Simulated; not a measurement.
Reaction (silylene formation by 1,1-elimination): `F[SiH2][SiH](F)F` → `F[Si]F` + `F[SiH3]`

Computed with an electronic-structure code on PBE0-D4/def2-TZVP structures; ΔE is electronic, products minus reactants. CBS: MP2 limit from def2 TZ/QZ plus the TZ coupled-cluster correction, frozen cores. This one scheme is used for every species. DFT in def2-TZVPP. Each species was taken in one conformer, which may not be the lowest.

```json
{"level": "LDA (SPW92)", "ΔE (kJ/mol)": "138.0", "difference from CCSD(T)/CBS": "21.3"}
{"level": "B97M-V", "ΔE (kJ/mol)": "119.8", "difference from CCSD(T)/CBS": "3.1"}
{"level": "PBE0-D4", "ΔE (kJ/mol)": "132.6", "difference from CCSD(T)/CBS": "15.9"}
{"level": "ωB97M-V", "ΔE (kJ/mol)": "100.7", "difference from CCSD(T)/CBS": "-16.0"}
{"level": "PBE-QIDH", "ΔE (kJ/mol)": "132.8", "difference from CCSD(T)/CBS": "16.1"}
{"level": "PBE", "ΔE (kJ/mol)": "113.3", "difference from CCSD(T)/CBS": "-3.4"}
{"level": "revPBE", "ΔE (kJ/mol)": "101.8", "difference from CCSD(T)/CBS": "-14.9"}
{"level": "BLYP", "ΔE (kJ/mol)": "83.4", "difference from CCSD(T)/CBS": "-33.3"}
{"level": "r2SCAN", "ΔE (kJ/mol)": "133.2", "difference from CCSD(T)/CBS": "16.5"}
{"level": "PBE0", "ΔE (kJ/mol)": "126.0", "difference from CCSD(T)/CBS": "9.3"}
{"level": "CAM-B3LYP", "ΔE (kJ/mol)": "107.9", "difference from CCSD(T)/CBS": "-8.8"}
{"level": "LC-ωPBE", "ΔE (kJ/mol)": "132.3", "difference from CCSD(T)/CBS": "15.6"}
{"level": "HF/def2-SVP", "ΔE (kJ/mol)": "107.9", "difference from CCSD(T)/CBS": "-8.8"}
{"level": "CCSD/def2-SVP", "ΔE (kJ/mol)": "96.7", "difference from CCSD(T)/CBS": "-20.0"}
{"level": "SCS-MP2/def2-QZVPP", "ΔE (kJ/mol)": "115.2", "difference from CCSD(T)/CBS": "-1.5"}
{"level": "CCSD/CBS(def2)", "ΔE (kJ/mol)": "116.4", "difference from CCSD(T)/CBS": "-0.3"}
{"level": "CCSD(T)/CBS", "ΔE (kJ/mol)": "116.7", "difference from CCSD(T)/CBS": "0"}
```

Question: What do rigid-rotor, harmonic-oscillator terms from PBE0-D4/def2-TZVP frequencies (298.15 K, 1 bar) make of the CCSD(T)/CBS value? (Estimate.)

Answer: Computed: ΔZPE = -8.0 kJ/mol, ΔH = +110.2 kJ/mol, ΔS = 140 J/(mol·K), ΔG = +68.3 kJ/mol. Modes under 50 cm⁻¹ make the entropy rough.

Largest T1 diagnostic among the species: 0.015.

At CCSD(T), def2-SVP lies −20.1 kJ/mol from the extrapolated value and def2-TZVPP −5.9 kJ/mol. From r2SCAN to r2SCAN0 (25 % exact exchange), in def2-TZVPP and without D4, ΔE moves by +3.7 kJ/mol.

Wall times of runs on species here (3 to 8 atoms): CCSD(T)/def2-SVP single point (3 runs), 0.25 to 2.5 s each on 2 to 4 threads; LC-wPBE/def2-TZVPP single point, 1.6 s on 4 threads; wB97M-V/def2-TZVPP single point (3 runs), 2.7 to 6 s each on 2 to 4 threads; B97M-V/def2-TZVPP single point (3 runs), 2.1 to 5 s each on 2 to 4 threads; PBE0-D4/def2-TZVP vibrational analysis (3 runs), 4.3 to 64 s each on 2 to 4 threads; CCSD(T)/def2-QZVPP single point (2 runs), 9 to 13 s each on 2 threads. The processor was AMD EPYC 7B13 (where recorded). Some hosts were shared, so the times are rough. The program was a development build.
